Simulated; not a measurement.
def2 core potentials replace the inner electrons of Sn.

Computed with PBE0-D3(BJ)/def2-SVP run with an electronic-structure code. No frequencies were computed at this level.

Input:
```yaml
crystal:
  periodic: [false, false, false]
  atoms:
    - { symbol: C, position_ang: [0.7443, 1.665822, 2.933479] }
    - { symbol: C, position_ang: [-0.12468, 0.790208, 2.470088] }
    - { symbol: Sn, position_ang: [-0.077246, 0.060479, 0.360091] }
    - { symbol: N, position_ang: [-0.938452, 1.330904, -1.158976] }
    - { symbol: C, position_ang: [-2.379633, 1.399362, -1.180806] }
    - { symbol: C, position_ang: [-0.370077, 2.657799, -1.193534] }
    - { symbol: N, position_ang: [1.952797, 0.164141, -0.190336] }
    - { symbol: C, position_ang: [2.252805, -0.082282, -1.583405] }
    - { symbol: C, position_ang: [2.853937, -0.586727, 0.652655] }
    - { symbol: N, position_ang: [-0.708964, -1.989446, 0.144002] }
    - { symbol: C, position_ang: [-1.54088, -2.544209, 1.183087] }
    - { symbol: C, position_ang: [-1.191206, -2.365847, -1.162671] }
    - { symbol: H, position_ang: [0.689629, 2.042773, 3.947374] }
    - { symbol: H, position_ang: [1.55828, 2.036467, 2.33157] }
    - { symbol: H, position_ang: [-0.936857, 0.434837, 3.090737] }
    - { symbol: H, position_ang: [-2.800033, 0.398189, -1.111372] }
    - { symbol: H, position_ang: [-2.795947, 2.015457, -0.373515] }
    - { symbol: H, position_ang: [-2.693584, 1.838099, -2.131935] }
    - { symbol: H, position_ang: [-0.754576, 3.309172, -0.399419] }
    - { symbol: H, position_ang: [0.711553, 2.5937, -1.107101] }
    - { symbol: H, position_ang: [-0.618884, 3.115267, -2.155133] }
    - { symbol: H, position_ang: [3.250664, 0.311027, -1.798118] }
    - { symbol: H, position_ang: [1.5304, 0.435981, -2.210143] }
    - { symbol: H, position_ang: [2.248396, -1.149856, -1.833665] }
    - { symbol: H, position_ang: [2.601655, -0.427841, 1.698731] }
    - { symbol: H, position_ang: [3.871258, -0.225408, 0.481626] }
    - { symbol: H, position_ang: [2.834488, -1.662303, 0.444707] }
    - { symbol: H, position_ang: [-2.601592, -2.283544, 1.076559] }
    - { symbol: H, position_ang: [-1.184922, -2.209681, 2.155557] }
    - { symbol: H, position_ang: [-1.458429, -3.634493, 1.146547] }
    - { symbol: H, position_ang: [-2.255851, -2.140613, -1.308462] }
    - { symbol: H, position_ang: [-1.055148, -3.444337, -1.288021] }
    - { symbol: H, position_ang: [-0.613403, -1.852898, -1.929999] }
basis:
  gaussian: { orbitals: def2-svp }
hamiltonian:
  xc: pbe0
  dispersion: d3bj
relax:
  max_steps: 150
```

Output:

```
[...]
reference -18913.16511525 eV, -695.0459981818 hartree; 56, 56 occupied and 229, 229 virtual orbitals, 3340 factors
relax step  11: F+E_penalty+E_count = -18914.04878494 eV  Δ(F+E_penalty+E_count) = -4.680e-3 eV  max|allowed force component| = 1.894e-1 eV/Å  Δτ_max = 0.2000 Å  (30 SCF iters, accepted)
these checks for a lower state are left out or cut short: starts, cluster_reference, orbital_swaps, neighbouring_geometries, increment
3340 factors; integrals over basis functions are off by at most 4.5e-4 eV
mean field evaluation 96: about -18913.1730 eV, gradient 1.4e-5 eV
mean field -18913.17298002 eV, -695.0462872066 hartree, gradient 1.4e-5 eV, S^2 0.000000; 0 other end points of the search recorded, 0 dependent functions left out
reference -18913.17302054 eV, -695.0462886958 hartree; 56, 56 occupied and 229, 229 virtual orbitals, 3340 factors
relax step  12: F+E_penalty+E_count = -18914.05625742 eV  Δ(F+E_penalty+E_count) = -7.472e-3 eV  max|allowed force component| = 9.284e-2 eV/Å  Δτ_max = 0.0758 Å  (30 SCF iters, accepted)
these checks for a lower state are left out or cut short: starts, cluster_reference, orbital_swaps, neighbouring_geometries, increment
3340 factors; integrals over basis functions are off by at most 4.6e-4 eV
mean field -18913.17440224 eV, -695.0463394724 hartree, gradient 1.4e-5 eV, S^2 0.000000; 0 other end points of the search recorded, 0 dependent functions left out
reference -18913.17444276 eV, -695.0463409612 hartree; 56, 56 occupied and 229, 229 virtual orbitals, 3340 factors
relax step  13: F+E_penalty+E_count = -18914.05836433 eV  Δ(F+E_penalty+E_count) = -2.107e-3 eV  max|allowed force component| = 9.134e-2 eV/Å  Δτ_max = 0.0564 Å  (32 SCF iters, accepted)
these checks for a lower state are left out or cut short: starts, cluster_reference, orbital_swaps, neighbouring_geometries, increment
3340 factors; integrals over basis functions are off by at most 4.6e-4 eV
mean field -18913.17559121 eV, -695.0463831662 hartree, gradient 1.4e-5 eV, S^2 0.000000; 0 other end points of the search recorded, 0 dependent functions left out
reference -18913.17563166 eV, -695.0463846525 hartree; 56, 56 occupied and 229, 229 virtual orbitals, 3340 factors
relax step  14: F+E_penalty+E_count = -18914.06013218 eV  Δ(F+E_penalty+E_count) = -1.768e-3 eV  max|allowed force component| = 8.573e-2 eV/Å  Δτ_max = 0.0484 Å  (31 SCF iters, accepted)
these checks for a lower state are left out or cut short: starts, cluster_reference, orbital_swaps, neighbouring_geometries, increment
3340 factors; integrals over basis functions are off by at most 4.6e-4 eV
mean field -18913.17668815 eV, -695.0464234778 hartree, gradient 1.4e-5 eV, S^2 0.000000; 0 other end points of the search recorded, 0 dependent functions left out
reference -18913.17672856 eV, -695.0464249630 hartree; 56, 56 occupied and 229, 229 virtual orbitals, 3340 factors
relax step  15: F+E_penalty+E_count = -18914.06142906 eV  Δ(F+E_penalty+E_count) = -1.297e-3 eV  max|allowed force component| = 4.717e-2 eV/Å  Δτ_max = 0.0270 Å  (32 SCF iters, accepted)
these checks for a lower state are left out or cut short: starts, cluster_reference, orbital_swaps, neighbouring_geometries, increment
3340 factors; integrals over basis functions are off by at most 4.7e-4 eV
mean field -18913.17705561 eV, -695.0464369819 hartree, gradient 1.4e-5 eV, S^2 0.000000; 0 other end points of the search recorded, 0 dependent functions left out
reference -18913.17709599 eV, -695.0464384659 hartree; 56, 56 occupied and 229, 229 virtual orbitals, 3340 factors
relax step  16: F+E_penalty+E_count = -18914.06208229 eV  Δ(F+E_penalty+E_count) = -6.532e-4 eV  max|allowed force component| = 4.720e-2 eV/Å  Δτ_max = 0.0450 Å  (32 SCF iters, accepted)
these checks for a lower state are left out or cut short: starts, cluster_reference, orbital_swaps, neighbouring_geometries, increment
3340 factors; integrals over basis functions are off by at most 4.7e-4 eV
mean field evaluation 128: about -18913.1771 eV, gradient 1.4e-4 eV
mean field -18913.17709536 eV, -695.0464384426 hartree, gradient 1.4e-5 eV, S^2 0.000000; 0 other end points of the search recorded, 0 dependent functions left out
reference -18913.17713572 eV, -695.0464399258 hartree; 56, 56 occupied and 229, 229 virtual orbitals, 3340 factors
relax step  17: F+E_penalty+E_count = -18914.06242273 eV  Δ(F+E_penalty+E_count) = -3.404e-4 eV  max|allowed force component| = 3.856e-2 eV/Å  Δτ_max = 0.0481 Å  (32 SCF iters, accepted)
these checks for a lower state are left out or cut short: starts, cluster_reference, orbital_swaps, neighbouring_geometries, increment
3340 factors; integrals over basis functions are off by at most 4.7e-4 eV
mean field -18913.17710423 eV, -695.0464387687 hartree, gradient 1.5e-5 eV, S^2 0.000000; 0 other end points of the search recorded, 0 dependent functions left out
reference -18913.17714459 eV, -695.0464402518 hartree; 56, 56 occupied and 229, 229 virtual orbitals, 3340 factors
relax step  18: F+E_penalty+E_count = -18914.06253523 eV  Δ(F+E_penalty+E_count) = -1.125e-4 eV  max|allowed force component| = 2.244e-2 eV/Å  Δτ_max = 0.0186 Å  (25 SCF iters, accepted)
these checks for a lower state are left out or cut short: starts, cluster_reference, orbital_swaps, neighbouring_geometries, increment
3340 factors; integrals over basis functions are off by at most 4.8e-4 eV
mean field -18913.17708886 eV, -695.0464382036 hartree, gradient 1.5e-5 eV, S^2 0.000000; 0 other end points of the search recorded, 0 dependent functions left out
reference -18913.17712921 eV, -695.0464396866 hartree; 56, 56 occupied and 229, 229 virtual orbitals, 3340 factors
relax step  19: F+E_penalty+E_count = -18914.06262735 eV  Δ(F+E_penalty+E_count) = -9.212e-5 eV  max|allowed force component| = 6.861e-3 eV/Å  Δτ_max = 0.0174 Å  (25 SCF iters, accepted)
these checks for a lower state are left out or cut short: starts, cluster_reference, orbital_swaps, neighbouring_geometries, increment
3340 factors; integrals over basis functions are off by at most 4.8e-4 eV
mean field -18913.17715230 eV, -695.0464405351 hartree, gradient 1.2e-5 eV, S^2 0.000000; 0 other end points of the search recorded, 0 dependent functions left out
reference -18913.17719266 eV, -695.0464420182 hartree; 56, 56 occupied and 229, 229 virtual orbitals, 3340 factors
relax step  20: F+E_penalty+E_count = -18914.06267976 eV  Δ(F+E_penalty+E_count) = -5.241e-5 eV  max|allowed force component| = 1.893e-2 eV/Å  Δτ_max = 0.0114 Å  (25 SCF iters, accepted)
these checks for a lower state are left out or cut short: starts, cluster_reference, orbital_swaps, neighbouring_geometries, increment
3340 factors; integrals over basis functions are off by at most 4.8e-4 eV
mean field -18913.17730082 eV, -695.0464459931 hartree, gradient 2.5e-5 eV, S^2 0.000000; 0 other end points of the search recorded, 0 dependent functions left out
reference -18913.17734118 eV, -695.0464474764 hartree; 56, 56 occupied and 229, 229 virtual orbitals, 3340 factors
relax step  21: F+E_penalty+E_count = -18914.06273074 eV  Δ(F+E_penalty+E_count) = -5.098e-5 eV  max|allowed force component| = 2.179e-2 eV/Å  Δτ_max = 0.0160 Å  (25 SCF iters, accepted)
these checks for a lower state are left out or cut short: starts, cluster_reference, orbital_swaps, neighbouring_geometries, increment
3340 factors; integrals over basis functions are off by at most 4.8e-4 eV
mean field evaluation 160: about -18913.1774 eV, gradient 4.2e-4 eV
mean field -18913.17737781 eV, -695.0464488223 hartree, gradient 1.4e-5 eV, S^2 0.000000; 0 other end points of the search recorded, 0 dependent functions left out
reference -18913.17741820 eV, -695.0464503066 hartree; 56, 56 occupied and 229, 229 virtual orbitals, 3340 factors
relax step  22: F+E_penalty+E_count = -18914.06256910 eV  Δ(F+E_penalty+E_count) = +1.616e-4 eV  max|allowed force component| = 3.881e-2 eV/Å  Δτ_max = 0.0280 Å  (32 SCF iters, rejected (line search))
these checks for a lower state are left out or cut short: starts, cluster_reference, orbital_swaps, neighbouring_geometries, increment
3340 factors; integrals over basis functions are off by at most 4.8e-4 eV
mean field -18913.17751131 eV, -695.0464537285 hartree, gradient 1.9e-5 eV, S^2 0.000000; 0 other end points of the search recorded, 0 dependent functions left out
reference -18913.17755168 eV, -695.0464552120 hartree; 56, 56 occupied and 229, 229 virtual orbitals, 3340 factors
relax step  23: F+E_penalty+E_count = -18914.06280682 eV  Δ(F+E_penalty+E_count) = -7.607e-5 eV  max|allowed force component| = 7.864e-3 eV/Å  Δτ_max = 0.0137 Å  (25 SCF iters, accepted)
these checks for a lower state are left out or cut short: starts, cluster_reference, orbital_swaps, neighbouring_geometries, increment
3340 factors; integrals over basis functions are off by at most 4.7e-4 eV
mean field -18913.17761969 eV, -695.0464577113 hartree, gradient 1.7e-5 eV, S^2 0.000000; 0 other end points of the search recorded, 0 dependent functions left out
reference -18913.17766006 eV, -695.0464591951 hartree; 56, 56 occupied and 229, 229 virtual orbitals, 3340 factors
relax step  24: F+E_penalty+E_count = -18914.06280297 eV  Δ(F+E_penalty+E_count) = +3.844e-6 eV  max|allowed force component| = 1.638e-2 eV/Å  Δτ_max = 0.0123 Å  (25 SCF iters, rejected (line search))
these checks for a lower state are left out or cut short: starts, cluster_reference, orbital_swaps, neighbouring_geometries, increment
3340 factors; integrals over basis functions are off by at most 4.7e-4 eV
mean field -18913.17757487 eV, -695.0464560641 hartree, gradient 1.1e-5 eV, S^2 0.000000; 0 other end points of the search recorded, 0 dependent functions left out
reference -18913.17761523 eV, -695.0464575476 hartree; 56, 56 occupied and 229, 229 virtual orbitals, 3340 factors
relax step  25: F+E_penalty+E_count = -18914.06283140 eV  Δ(F+E_penalty+E_count) = -2.459e-5 eV  max|allowed force component| = 4.471e-3 eV/Å  Δτ_max = 0.0058 Å  (25 SCF iters, accepted)
3340 factors; integrals over basis functions are off by at most 4.7e-4 eV
mean field evaluation 192: about -18913.1776 eV, gradient 5.1e-2 eV
mean field -18913.17757487 eV, -695.0464560641 hartree, gradient 1.1e-5 eV, S^2 0.000000; 1 other end points of the search recorded, 0 dependent functions left out
reference -18913.17761523 eV, -695.0464575476 hartree; 56, 56 occupied and 229, 229 virtual orbitals, 3340 factors
Total energy: -18914.06287177 eV, -695.0789901253 hartree
Atom 0 at     0.765388     1.509954     2.957086 Å, force    -0.003061     0.004471    -0.001777 eV/Å
Atom 1 at    -0.173345     0.706759     2.447643 Å, force     0.003671    -0.004262     0.001691 eV/Å
Atom 2 at    -0.129553     0.098455     0.405014 Å, force    -0.001391    -0.000563    -0.000629 eV/Å
Atom 3 at    -0.894668     1.358359    -0.999710 Å, force     0.000108     0.000782     0.000679 eV/Å
Atom 4 at    -2.318153     1.408142    -1.203629 Å, force     0.001745    -0.000567     0.000704 eV/Å
Atom 5 at    -0.225928     2.609295    -1.241937 Å, force    -0.000403     0.000251    -0.000100 eV/Å
Atom 6 at     1.826765     0.007850    -0.173207 Å, force    -0.000086    -0.000936     0.000327 eV/Å
Atom 7 at     2.126077    -0.124930    -1.575082 Å, force    -0.000063    -0.000162     0.000081 eV/Å
Atom 8 at     2.813330    -0.591303     0.684307 Å, force    -0.000604     0.000653     0.000011 eV/Å
Atom 9 at    -1.281048    -1.565817     0.148593 Å, force    -0.000358    -0.000488     0.000218 eV/Å
Atom 10 at    -1.467859    -2.508972     1.216323 Å, force     0.000144    -0.001484     0.000251 eV/Å
Atom 11 at    -1.344108    -2.152053    -1.164438 Å, force     0.000557    -0.000057     0.000026 eV/Å
Atom 12 at     0.726382     1.859875     3.995994 Å, force     0.001379    -0.002120     0.000636 eV/Å
Atom 13 at     1.618564     1.858701     2.363830 Å, force    -0.000135    -0.000245     0.000417 eV/Å
Atom 14 at    -1.010630     0.390968     3.081290 Å, force    -0.001307     0.002009    -0.000964 eV/Å
Atom 15 at    -2.777474     0.439325    -0.953845 Å, force    -0.000124    -0.000171     0.000115 eV/Å
Atom 16 at    -2.824041     2.187519    -0.592561 Å, force     0.000062     0.000055    -0.000071 eV/Å
Atom 17 at    -2.557544     1.629073    -2.262738 Å, force    -0.000103    -0.000066    -0.000458 eV/Å
Atom 18 at    -0.601520     3.441668    -0.607164 Å, force     0.000071    -0.000135    -0.000207 eV/Å
Atom 19 at     0.855950     2.513207    -1.059227 Å, force     0.000228    -0.000020     0.000070 eV/Å
Atom 20 at    -0.355484     2.928231    -2.295144 Å, force     0.000552     0.000390    -0.000313 eV/Å
Atom 21 at     3.065228     0.404499    -1.832541 Å, force     0.000119     0.000137    -0.000367 eV/Å
Atom 22 at     1.321024     0.312279    -2.185665 Å, force    -0.000141    -0.000023    -0.000189 eV/Å
Atom 23 at     2.255952    -1.181308    -1.897083 Å, force    -0.000078     0.000162     0.000196 eV/Å
Atom 24 at     2.535414    -0.484360     1.744467 Å, force     0.000169     0.000069    -0.000262 eV/Å
Atom 25 at     3.799825    -0.102311     0.555701 Å, force     0.000023     0.000181    -0.000073 eV/Å
Atom 26 at     2.969107    -1.674955     0.488642 Å, force    -0.000013     0.000669     0.000068 eV/Å
Atom 27 at    -2.466744    -2.985138     1.152945 Å, force     0.000731     0.000409     0.000201 eV/Å
Atom 28 at    -1.410164    -2.014160     2.198885 Å, force     0.000091    -0.000539    -0.000618 eV/Å
Atom 29 at    -0.722264    -3.334192     1.219198 Å, force    -0.001220     0.001144    -0.000245 eV/Å
Atom 30 at    -2.331475    -2.623756    -1.339891 Å, force     0.000207     0.000132     0.000278 eV/Å
Atom 31 at    -0.577751    -2.939237    -1.335761 Å, force    -0.000586     0.000522     0.000109 eV/Å
Atom 32 at    -1.209456    -1.381469    -1.940093 Å, force    -0.000183    -0.000199     0.000195 eV/Å
Dipole moment:     0.025926    -0.014512     0.231764 e Å
```

Cost: roughly 22 core-minutes.
